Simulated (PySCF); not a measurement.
**CH9ClGe2Si**

The system: CH9ClGe2Si, a small molecule; neutral, singlet. The structure, one conformer, was relaxed in the gas phase by PBE0-D3(BJ)/def2-SVP. No frequency run checks that it is a minimum.

SMILES: [CH3][Ge]([SiH3])([Cl])[GeH3]

| atom | x (Å) | y (Å) | z (Å) |
| --- | --- | --- | --- |
| Ge1 | 0.060 | 0.279 | -0.359 |
| Si2 | 2.093 | -0.792 | 0.282 |
| C3 | -0.327 | 1.882 | 0.687 |
| Ge4 | -1.841 | -1.222 | -0.505 |
| Cl5 | 0.417 | 0.965 | -2.414 |
| H6 | 1.970 | -1.298 | 1.685 |
| H7 | 3.226 | 0.180 | 0.211 |
| H8 | 2.358 | -1.944 | -0.630 |
| H9 | -0.517 | 1.611 | 1.736 |
| H10 | 0.527 | 2.573 | 0.641 |
| H11 | -1.215 | 2.387 | 0.280 |
| H12 | -1.509 | -2.397 | -1.439 |
| H13 | -2.181 | -1.776 | 0.893 |
| H14 | -3.063 | -0.462 | -1.051 |

Shieldings: GIAO PBE0/pcSseg-1. Shifts are against computed references at the same level: C TMS (σ 184.4 ppm), H TMS (σ 31.27 ppm), Si TMS (σ 352.0 ppm). Core levels by delta-SCF with SCAN, pcX-2 on the ionised atom and pcseg-1 elsewhere, spin-free X2C (2p3/2 is the spin-free 2p value less a third of a first-order spin-orbit splitting); from the vacuum level, for chosen atoms.

(1) Give the NMR and core-level values of the distinct atoms.

(2) By CAM-B3LYP/def2-SVPD (TDDFT singlets, Tamm-Dancoff triplets, ionisation by delta-SCF), where does absorption start, and what does vertical ionisation take?

## Answers

(1) 
```json
{"atoms": "Ge1", "bonded to": "1 C + 1 Cl + 1 Ge + 1 Si", "σ (ppm)": "1280.5", "δ (ppm)": "-", "core level (eV)": "-"}
{"atoms": "Si2", "bonded to": "1 Ge + 3 H", "σ (ppm)": "443.5", "δ (ppm)": "-91.5", "core level (eV)": "2p3/2 106.59"}
{"atoms": "C3", "bonded to": "1 Ge + 3 H", "σ (ppm)": "177.4", "δ (ppm)": "7.0", "core level (eV)": "1s 290.40"}
{"atoms": "Ge4", "bonded to": "1 Ge + 3 H", "σ (ppm)": "1636.8", "δ (ppm)": "-", "core level (eV)": "-"}
{"atoms": "Cl5", "bonded to": "1 Ge", "σ (ppm)": "989.3", "δ (ppm)": "-", "core level (eV)": "2p3/2 204.92"}
{"atoms": "H6 H7 H8", "bonded to": "1 Si", "σ (ppm)": "27.46", "δ (ppm)": "3.80", "core level (eV)": "-"}
{"atoms": "H9 H10 H11", "bonded to": "1 C", "σ (ppm)": "30.36", "δ (ppm)": "0.91", "core level (eV)": "-"}
{"atoms": "H12 H13 H14", "bonded to": "1 Ge", "σ (ppm)": "27.50", "δ (ppm)": "3.76", "core level (eV)": "-"}
```

Values are those of this one static structure, with the three H of a rotating XH3 group averaged; atoms that internal rotation interchanges would show their mean in an NMR spectrum.

(2) The lowest singlet lies at 5.77 eV (f 0.004), the strongest of the first 6 at 6.84 eV (f 0.329), the lowest triplet at 5.25 eV; vertical ionisation takes 9.43 eV.

Shieldings and excitations lack spin-orbit coupling, which matters at and next to atoms heavier than Zn.

Run times: 3 timed runs behind this (inputs of 14 atoms) needed 32 s to 2.8 min of wall time each, on one thread of Arm Neoverse V1. Of these: PBE0/pcSseg-1 NMR shielding, 45 s; TDDFT CAM-B3LYP/def2-SVPD, 2.8 min. This isn't a like-for-like benchmark. The hosts were shared, so the times are rough.
